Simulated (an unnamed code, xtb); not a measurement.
One start relaxed at several levels (xtb for GFN2-xTB, else the unnamed code in def2-TZVP; the unnamed code runs restricted): C2H8Ge2 (intended: SMILES [GeH3]/[CH]=[CH]/[GeH3]), force-field geometry of the drawing.

```xyz
12

Ge    -0.4111     1.7146    -1.5307
C     -0.3521     0.0516    -0.5672
C      0.3488    -0.0525     0.5626
Ge     0.4106    -1.7140     1.5294
H      1.0259     2.1175    -1.9488
H     -1.2925     1.5471    -2.7946
H     -1.0126     2.8151    -0.6197
H     -0.8989    -0.8002    -0.9587
H      0.8951     0.8004     0.9528
H     -0.1578    -1.4990     2.9552
H      1.8803    -2.1964     1.6265
H     -0.4356    -2.7842     0.7932
```
Charge 0, spin multiplicity 1.

The start has about Cs symmetry, which a relaxation tends to keep; saddle points are then followed down their imaginary modes, and whether a run stops on one can hang on numerical noise. Bonds are judged by distance (1.2 times the sum of covalent radii, 1.32 for bridging hydrogen, 1.5 where pieces are held stiffly; atoms across a flat four-ring of two O, N, S or halogen bridges, and doubly bridged s-block atoms, are not joined).

| level | first stationary point | lowering from it (kcal/mol) | final structure | point group | C–C bonds (Å) | C–Ge bonds (Å) | C–H bonds (Å) | lowest mode (cm⁻¹) | rough cost (core-s, shared machine) |
|---|---|---|---|---|---|---|---|---|---|
| GFN2-xTB | first-order saddle, 93i cm⁻¹ | 0.7 | same bonds | C2h | 1.328 | 1.945 | 1.085 | 77 | - |
| PBE | first-order saddle, 111i cm⁻¹ | 1.0 | same bonds | C2h | 1.341 | 1.958 | 1.097 | 92 | 900 |
| PBE0 | ? | ? | same bonds | C2h | ? | 1.945 | ? | 96 | 2000 |

Problem. Estimate the withheld PBE0 entries.

Solution. 
- PBE0, first stationary point: first-order saddle, 115i cm⁻¹
- PBE0, lowering from it (kcal/mol): 1.1
- PBE0, C–C bonds (Å): 1.332
- PBE0, C–H bonds (Å): 1.090
